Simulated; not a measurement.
## Nudged elastic band run: C2H7SbSe

Input file:

```yaml
crystal:
  periodic: [false, false, false]
  atoms:
    - { symbol: C, position_ang: [-1.100234, 2.172323, 0.094238] }
    - { symbol: Se, position_ang: [-1.445487, 0.334381, 0.734619] }
    - { symbol: Sb, position_ang: [1.032959, -0.421369, 0.944967] }
    - { symbol: C, position_ang: [1.033387, -1.839772, -0.732643] }
    - { symbol: H, position_ang: [-0.641941, 2.165006, -0.903702] }
    - { symbol: H, position_ang: [-0.462884, 2.719805, 0.801567] }
    - { symbol: H, position_ang: [-2.081306, 2.664699, 0.036665] }
    - { symbol: H, position_ang: [0.615621, -1.644873, 2.088408] }
    - { symbol: H, position_ang: [1.906775, -2.504556, -0.646032] }
    - { symbol: H, position_ang: [0.109276, -2.431882, -0.726337] }
    - { symbol: H, position_ang: [1.099234, -1.270961, -1.67115] }
basis:
  gaussian: { orbitals: def2-SVP }
hamiltonian:
  xc: b3lyp
  dispersion: d4
neb:
  order_check: false
  images: 5
  f_tol: 0.05
  max_iterations: 60
  final_atoms:
    - { symbol: C, position_ang: [-0.20117485, 1.36924766, 0.32707691] }
    - { symbol: Se, position_ang: [-1.982758, 0.57328677, 0.56262366] }
    - { symbol: Sb, position_ang: [1.42896454, -0.04663583, 0.79114485] }
    - { symbol: C, position_ang: [0.86349392, -1.49041608, -0.75699342] }
    - { symbol: H, position_ang: [-0.06457357, 1.6771032, -0.71966503] }
    - { symbol: H, position_ang: [-0.08815747, 2.24804267, 0.97656079] }
    - { symbol: H, position_ang: [-2.73804487, 1.64221727, -0.13127057] }
    - { symbol: H, position_ang: [0.51419902, -0.84281978, 2.02166067] }
    - { symbol: H, position_ang: [1.30287046, -2.46923675, -0.51689055] }
    - { symbol: H, position_ang: [-0.2304548, -1.57168846, -0.81087401] }
    - { symbol: H, position_ang: [1.26103562, -1.14629969, -1.72277332] }
  initial_path:
    images:
      - { positions_ang: [[-1.100234, 2.172323, 0.094238], [-1.445487, 0.334381, 0.734619], [1.032959, -0.421369, 0.944967], [1.033387, -1.839772, -0.732643], [-0.641941, 2.165006, -0.903702], [-0.462884, 2.719805, 0.801567], [-2.081306, 2.664699, 0.036665], [0.615621, -1.644873, 2.088408], [1.906775, -2.504556, -0.646032], [0.109276, -2.431882, -0.726337], [1.099234, -1.270961, -1.67115]] }
      - { positions_ang: [[-0.96478477, 2.09300203, 0.01124893], [-1.43065926, 0.40200909, 0.80790354], [1.00724853, -0.4220764, 1.03442034], [1.00385549, -1.70493601, -0.71461309], [-0.51869942, 1.96149594, -0.97019757], [-0.30384806, 2.67806731, 0.66309652], [-2.20512464, 2.38878481, 0.11149248], [0.5521358, -1.70783539, 2.0826903], [1.83439787, -2.39308787, -0.66654773], [0.0368524, -2.27224414, -0.73206375], [1.05402607, -1.08037837, -1.60682997]] }
      - { positions_ang: [[-0.82933554, 2.01368106, -0.07174014], [-1.41583152, 0.46963717, 0.88118807], [0.98153806, -0.42278379, 1.12387368], [0.97432398, -1.57010001, -0.69658317], [-0.39545785, 1.75798588, -1.03669313], [-0.14481212, 2.63632961, 0.52462604], [-2.32894328, 2.11287062, 0.18631996], [0.4886506, -1.77079778, 2.07697261], [1.76202073, -2.28161974, -0.68706346], [-0.03557119, -2.11260627, -0.7377905], [1.00881814, -0.88979574, -1.54250995]] }
      - { positions_ang: [[-0.69388632, 1.93436008, -0.15472921], [-1.40100379, 0.53726526, 0.95447261], [0.95582759, -0.42349119, 1.21332702], [0.94479247, -1.43526402, -0.67855326], [-0.27221627, 1.55447582, -1.1031887], [0.01422382, 2.59459192, 0.38615555], [-2.45276191, 1.83695643, 0.26114745], [0.4251654, -1.83376017, 2.07125491], [1.6896436, -2.17015162, -0.70757919], [-0.10799479, -1.95296841, -0.74351725], [0.9636102, -0.69921311, -1.47818992]] }
      - { positions_ang: [[-0.52964916, 1.74598928, 0.00587283], [-1.59492186, 0.54927243, 0.82385629], [1.1135399, -0.29787273, 1.07259963], [0.91769296, -1.45364804, -0.70469998], [-0.20300204, 1.59535162, -0.97534748], [-0.01990328, 2.4790755, 0.5829573], [-2.54785623, 1.77204337, 0.13034144], [0.45484327, -1.50344671, 2.0547235], [1.56071922, -2.26984666, -0.64401631], [-0.14881479, -1.82587509, -0.7659695], [1.06275201, -0.84824197, -1.55971772]] }
      - { positions_ang: [[-0.36541201, 1.55761847, 0.16647487], [-1.78883993, 0.5612796, 0.69323998], [1.27125222, -0.17225428, 0.93187224], [0.89059344, -1.47203206, -0.7308467], [-0.1337878, 1.63622741, -0.84750625], [-0.05403037, 2.36355908, 0.77975905], [-2.64295055, 1.70713032, -0.00046456], [0.48452115, -1.17313324, 2.03819208], [1.43179484, -2.36954171, -0.58045343], [-0.1896348, -1.69878177, -0.78842175], [1.16189382, -0.99727083, -1.64124552]] }
      - { positions_ang: [[-0.20117485, 1.36924766, 0.32707691], [-1.982758, 0.57328677, 0.56262366], [1.42896454, -0.04663583, 0.79114485], [0.86349392, -1.49041608, -0.75699342], [-0.06457357, 1.6771032, -0.71966503], [-0.08815747, 2.24804267, 0.97656079], [-2.73804487, 1.64221727, -0.13127057], [0.51419902, -0.84281978, 2.02166067], [1.30287046, -2.46923675, -0.51689055], [-0.2304548, -1.57168846, -0.81087401], [1.26103562, -1.14629969, -1.72277332]] }
```

Launched with:

```bash
$ dft run input.yaml --threads 2 --pin off --max-ram 3072MiB --backend cpu --events-out ev --progress --plain --runs-dir out
```

Output, in part (warnings, iteration lines, the closing report on the highest movable image, with atoms numbered from 0):

```
NEB end point (image 0): max|allowed force component| = 1.120e-2 eV/Å (the criterion of neb.relax_end_points is 1.000e-2)
NEB end point (image 6): max|allowed force component| = 7.165e-3 eV/Å (the criterion of neb.relax_end_points is 1.000e-2)
NEB iter   1: max|band force component| = 4.582e0 eV/Å  barrier→ = 5.1875 eV  barrier← = 4.2122 eV  Δτ_max = 0.2000 Å  (199 SCF iters)
NEB iter   2: max|band force component| = 2.919e0 eV/Å  barrier→ = 3.6853 eV  barrier← = 2.7099 eV  Δτ_max = 0.2000 Å  (166 SCF iters)
NEB iter   3: max|band force component| = 2.143e0 eV/Å  barrier→ = 3.3161 eV  barrier← = 2.3408 eV  Δτ_max = 0.1005 Å  (154 SCF iters)
NEB iter   4: max|band force component| = 7.906e-1 eV/Å  barrier→ = 2.8655 eV  barrier← = 1.8901 eV  Δτ_max = 0.2000 Å  (149 SCF iters)
NEB iter   5: max|band force component| = 1.511e0 eV/Å  barrier→ = 2.3114 eV  barrier← = 1.3360 eV  Δτ_max = 0.1001 Å  (149 SCF iters)
NEB iter   6: max|band force component| = 2.026e0 eV/Å  barrier→ = 2.3043 eV  barrier← = 1.3289 eV  CI = image 4  Δτ_max = 0.1934 Å  (150 SCF iters)
NEB iter   7: max|band force component| = 2.251e0 eV/Å  barrier→ = 2.6643 eV  barrier← = 1.6890 eV  CI = image 4  Δτ_max = 0.2000 Å  (149 SCF iters)
NEB iter   8: max|band force component| = 1.678e0 eV/Å  barrier→ = 3.1442 eV  barrier← = 2.1689 eV  CI = image 4  Δτ_max = 0.1961 Å  (144 SCF iters)
NEB iter   9: max|band force component| = 1.802e0 eV/Å  barrier→ = 3.3810 eV  barrier← = 2.4056 eV  CI = image 4  Δτ_max = 0.2000 Å  (150 SCF iters)
NEB iter  10: max|band force component| = 8.701e0 eV/Å  barrier→ = 4.7596 eV  barrier← = 3.7842 eV  CI = image 4  Δτ_max = 0.0980 Å  (154 SCF iters)
NEB iter  11: max|band force component| = 6.947e0 eV/Å  barrier→ = 4.4350 eV  barrier← = 3.4596 eV  CI = image 4  Δτ_max = 0.1977 Å  (151 SCF iters)
NEB iter  12: max|band force component| = 6.397e0 eV/Å  barrier→ = 4.2550 eV  barrier← = 3.2796 eV  CI = image 4  Δτ_max = 0.1996 Å  (152 SCF iters)
NEB iter  13: max|band force component| = 4.787e0 eV/Å  barrier→ = 4.1091 eV  barrier← = 3.1338 eV  CI = image 4  Δτ_max = 0.1994 Å  (153 SCF iters)
NEB iter  14: max|band force component| = 2.106e0 eV/Å  barrier→ = 3.8524 eV  barrier← = 2.8770 eV  CI = image 4  Δτ_max = 0.1949 Å  (153 SCF iters)
NEB iter  15: max|band force component| = 2.163e0 eV/Å  barrier→ = 3.7847 eV  barrier← = 2.8094 eV  CI = image 4  Δτ_max = 0.1852 Å  (146 SCF iters)
NEB iter  16: max|band force component| = 3.070e-1 eV/Å  barrier→ = 3.6784 eV  barrier← = 2.7030 eV  CI = image 4  Δτ_max = 0.1950 Å  (155 SCF iters)
NEB iter  17: max|band force component| = 5.104e-1 eV/Å  barrier→ = 3.6379 eV  barrier← = 2.6626 eV  CI = image 4  Δτ_max = 0.0751 Å  (146 SCF iters)
NEB iter  18: max|band force component| = 7.259e-1 eV/Å  barrier→ = 3.6113 eV  barrier← = 2.6359 eV  CI = image 4  Δτ_max = 0.0377 Å  (156 SCF iters)
NEB iter  19: max|band force component| = 6.795e-1 eV/Å  barrier→ = 3.6059 eV  barrier← = 2.6305 eV  CI = image 4  Δτ_max = 0.0755 Å  (149 SCF iters)
NEB iter  20: max|band force component| = 4.665e-1 eV/Å  barrier→ = 3.5955 eV  barrier← = 2.6201 eV  CI = image 4  Δτ_max = 0.0988 Å  (155 SCF iters)
NEB iter  21: max|band force component| = 9.704e-2 eV/Å  barrier→ = 3.5873 eV  barrier← = 2.6120 eV  CI = image 4  Δτ_max = 0.0456 Å  (155 SCF iters)
NEB iter  22: max|band force component| = 8.416e-2 eV/Å  barrier→ = 3.5837 eV  barrier← = 2.6083 eV  CI = image 4  Δτ_max = 0.0758 Å  (148 SCF iters)
NEB iter  23: max|band force component| = 8.354e-2 eV/Å  barrier→ = 3.5788 eV  barrier← = 2.6035 eV  CI = image 4  Δτ_max = 0.0379 Å  (156 SCF iters)
NEB iter  24: max|band force component| = 1.582e-1 eV/Å  barrier→ = 3.5772 eV  barrier← = 2.6018 eV  CI = image 4  Δτ_max = 0.0190 Å  (143 SCF iters)
NEB iter  25: max|band force component| = 1.482e-1 eV/Å  barrier→ = 3.5753 eV  barrier← = 2.5999 eV  CI = image 4  Δτ_max = 0.0381 Å  (136 SCF iters)
NEB iter  26: max|band force component| = 1.265e-1 eV/Å  barrier→ = 3.5713 eV  barrier← = 2.5960 eV  CI = image 4  Δτ_max = 0.0758 Å  (144 SCF iters)
NEB iter  27: max|band force component| = 1.054e-1 eV/Å  barrier→ = 3.5640 eV  barrier← = 2.5886 eV  CI = image 4  Δτ_max = 0.1260 Å  (151 SCF iters)
NEB iter  28: max|band force component| = 7.662e-2 eV/Å  barrier→ = 3.5512 eV  barrier← = 2.5758 eV  CI = image 4  Δτ_max = 0.1436 Å  (154 SCF iters)
NEB iter  29: max|band force component| = 8.179e-2 eV/Å  barrier→ = 3.5352 eV  barrier← = 2.5598 eV  CI = image 4  Δτ_max = 0.0724 Å  (155 SCF iters)
NEB iter  30: max|band force component| = 1.047e-1 eV/Å  barrier→ = 3.5262 eV  barrier← = 2.5508 eV  CI = image 4  Δτ_max = 0.0362 Å  (149 SCF iters)
NEB iter  31: max|band force component| = 1.023e-1 eV/Å  barrier→ = 3.5213 eV  barrier← = 2.5459 eV  CI = image 4  Δτ_max = 0.0362 Å  (145 SCF iters)
NEB iter  32: max|band force component| = 9.891e-2 eV/Å  barrier→ = 3.5161 eV  barrier← = 2.5407 eV  CI = image 4  Δτ_max = 0.0725 Å  (144 SCF iters)
NEB iter  33: max|band force component| = 1.115e-1 eV/Å  barrier→ = 3.5050 eV  barrier← = 2.5296 eV  CI = image 4  Δτ_max = 0.1317 Å  (149 SCF iters)
NEB iter  34: max|band force component| = 1.244e-1 eV/Å  barrier→ = 3.4900 eV  barrier← = 2.5147 eV  CI = image 4  Δτ_max = 0.1060 Å  (155 SCF iters)
NEB iter  35: max|band force component| = 1.797e-1 eV/Å  barrier→ = 3.4766 eV  barrier← = 2.5012 eV  CI = image 4  Δτ_max = 0.0531 Å  (155 SCF iters)
NEB iter  36: max|band force component| = 2.660e-1 eV/Å  barrier→ = 3.4694 eV  barrier← = 2.4941 eV  CI = image 4  Δτ_max = 0.0265 Å  (147 SCF iters)
NEB iter  37: max|band force component| = 3.753e-1 eV/Å  barrier→ = 3.4713 eV  barrier← = 2.4959 eV  CI = image 4  Δτ_max = 0.0265 Å  (139 SCF iters)
NEB iter  38: max|band force component| = 4.830e-1 eV/Å  barrier→ = 3.4733 eV  barrier← = 2.4979 eV  CI = image 4  Δτ_max = 0.0266 Å  (143 SCF iters)
NEB iter  39: max|band force component| = 4.705e-1 eV/Å  barrier→ = 3.4664 eV  barrier← = 2.4910 eV  CI = image 4  Δτ_max = 0.0266 Å  (141 SCF iters)
NEB iter  40: max|band force component| = 4.689e-1 eV/Å  barrier→ = 3.4590 eV  barrier← = 2.4836 eV  CI = image 4  Δτ_max = 0.0532 Å  (140 SCF iters)
NEB iter  41: max|band force component| = 4.748e-1 eV/Å  barrier→ = 3.4437 eV  barrier← = 2.4683 eV  CI = image 4  Δτ_max = 0.0532 Å  (148 SCF iters)
NEB iter  42: max|band force component| = 4.688e-1 eV/Å  barrier→ = 3.4306 eV  barrier← = 2.4553 eV  CI = image 4  Δτ_max = 0.0532 Å  (151 SCF iters)
NEB iter  43: max|band force component| = 4.111e-1 eV/Å  barrier→ = 3.4229 eV  barrier← = 2.4475 eV  CI = image 4  Δτ_max = 0.0531 Å  (152 SCF iters)
NEB iter  44: max|band force component| = 2.911e-1 eV/Å  barrier→ = 3.4238 eV  barrier← = 2.4484 eV  CI = image 4  Δτ_max = 0.0529 Å  (146 SCF iters)
NEB iter  45: max|band force component| = 2.925e-1 eV/Å  barrier→ = 3.4177 eV  barrier← = 2.4423 eV  CI = image 4  Δτ_max = 0.0265 Å  (152 SCF iters)
NEB iter  46: max|band force component| = 2.529e-1 eV/Å  barrier→ = 3.4159 eV  barrier← = 2.4405 eV  CI = image 4  Δτ_max = 0.0265 Å  (140 SCF iters)
NEB iter  47: max|band force component| = 2.585e-1 eV/Å  barrier→ = 3.4148 eV  barrier← = 2.4394 eV  CI = image 4  Δτ_max = 0.0265 Å  (137 SCF iters)
NEB iter  48: max|band force component| = 2.110e-1 eV/Å  barrier→ = 3.4137 eV  barrier← = 2.4383 eV  CI = image 4  Δτ_max = 0.0265 Å  (136 SCF iters)
NEB iter  49: max|band force component| = 1.572e-1 eV/Å  barrier→ = 3.4132 eV  barrier← = 2.4378 eV  CI = image 4  Δτ_max = 0.0531 Å  (136 SCF iters)
NEB iter  50: max|band force component| = 1.623e-1 eV/Å  barrier→ = 3.4136 eV  barrier← = 2.4382 eV  CI = image 4  Δτ_max = 0.0531 Å  (142 SCF iters)
NEB iter  51: max|band force component| = 1.613e-1 eV/Å  barrier→ = 3.4130 eV  barrier← = 2.4377 eV  CI = image 4  Δτ_max = 0.0530 Å  (142 SCF iters)
NEB iter  52: max|band force component| = 1.751e-1 eV/Å  barrier→ = 3.4123 eV  barrier← = 2.4369 eV  CI = image 4  Δτ_max = 0.0265 Å  (136 SCF iters)
NEB iter  53: max|band force component| = 1.497e-1 eV/Å  barrier→ = 3.4125 eV  barrier← = 2.4371 eV  CI = image 4  Δτ_max = 0.0265 Å  (141 SCF iters)
NEB iter  54: max|band force component| = 1.168e-1 eV/Å  barrier→ = 3.4122 eV  barrier← = 2.4369 eV  CI = image 4  Δτ_max = 0.0265 Å  (129 SCF iters)
NEB iter  55: max|band force component| = 7.646e-2 eV/Å  barrier→ = 3.4120 eV  barrier← = 2.4366 eV  CI = image 4  Δτ_max = 0.0265 Å  (129 SCF iters)
NEB iter  56: max|band force component| = 4.465e-2 eV/Å  barrier→ = 3.4118 eV  barrier← = 2.4364 eV  CI = image 4  Δτ_max = 0.0000 Å  (272 SCF iters)
Total energy: -74066.52813259 eV, -2721.8947047768 hartree
Atom 0 at    -1.094639     1.508933     0.281158 Å, force     0.016023    -0.022201    -0.044383 eV/Å
Atom 1 at    -1.350673     1.607718     2.295749 Å, force    -0.005596     0.003291     0.024340 eV/Å
Atom 2 at     0.725052    -0.172141     0.723770 Å, force    -0.008090     0.002237     0.002081 eV/Å
Atom 3 at     1.504165    -1.532459    -0.865619 Å, force     0.005099     0.001094     0.002808 eV/Å
Atom 4 at    -1.566834     0.746675    -0.358293 Å, force     0.004134    -0.006014     0.004995 eV/Å
Atom 5 at    -0.441939     2.224209    -0.233550 Å, force    -0.000438     0.005126     0.006221 eV/Å
Atom 6 at    -2.027676     2.132983     0.558414 Å, force    -0.007210     0.013502     0.008363 eV/Å
Atom 7 at    -0.584153    -1.253006     0.988093 Å, force     0.002159     0.001208     0.000637 eV/Å
Atom 8 at     1.749016    -2.503951    -0.402815 Å, force    -0.003457     0.000940    -0.001403 eV/Å
Atom 9 at     0.742691    -1.705022    -1.641718 Å, force    -0.001134     0.000472    -0.000644 eV/Å
Atom 10 at     2.410393    -1.111138    -1.324590 Å, force    -0.001488     0.000346    -0.003013 eV/Å
Dipole moment:     0.308160    -0.242036    -0.590612 e Å
```

It converged. Neighbouring images differ by up to 3.3 eV, so the band resolves the path poorly. A vibrational analysis at the climbing image gives one clearly imaginary mode, 504i cm⁻¹: a first-order saddle point. The orbitals stay closed-shell, which can raise the energy where a bond breaks towards radicals; this wasn't checked here.

Final band (atoms are numbered from 1 in the order of the input):

```json
{"image": "0", "path coordinate (Å)": "0.00", "energy (eV)": "0.00", "C1–H7 (Å)": "1.10", "C1–Sb3 (Å)": "3.46", "Se2–H7 (Å)": "2.51"}
{"image": "1", "path coordinate (Å)": "2.11", "energy (eV)": "0.05", "C1–H7 (Å)": "1.10", "C1–Sb3 (Å)": "3.44", "Se2–H7 (Å)": "2.52"}
{"image": "2", "path coordinate (Å)": "4.22", "energy (eV)": "0.11", "C1–H7 (Å)": "1.10", "C1–Sb3 (Å)": "3.58", "Se2–H7 (Å)": "2.50"}
{"image": "3", "path coordinate (Å)": "6.34", "energy (eV)": "0.12", "C1–H7 (Å)": "1.10", "C1–Sb3 (Å)": "3.59", "Se2–H7 (Å)": "2.52"}
{"image": "4", "path coordinate (Å)": "8.44", "energy (eV)": "3.41", "C1–H7 (Å)": "1.16", "C1–Sb3 (Å)": "2.52", "Se2–H7 (Å)": "1.94"}
{"image": "5", "path coordinate (Å)": "10.93", "energy (eV)": "1.03", "C1–H7 (Å)": "2.59", "C1–Sb3 (Å)": "2.21", "Se2–H7 (Å)": "1.48"}
{"image": "6", "path coordinate (Å)": "13.42", "energy (eV)": "0.98", "C1–H7 (Å)": "2.59", "C1–Sb3 (Å)": "2.21", "Se2–H7 (Å)": "1.48"}
```

Time of the run: 37 min on 2 threads of Arm Neoverse N1, with other jobs on the host, peak memory 0.37 GiB.
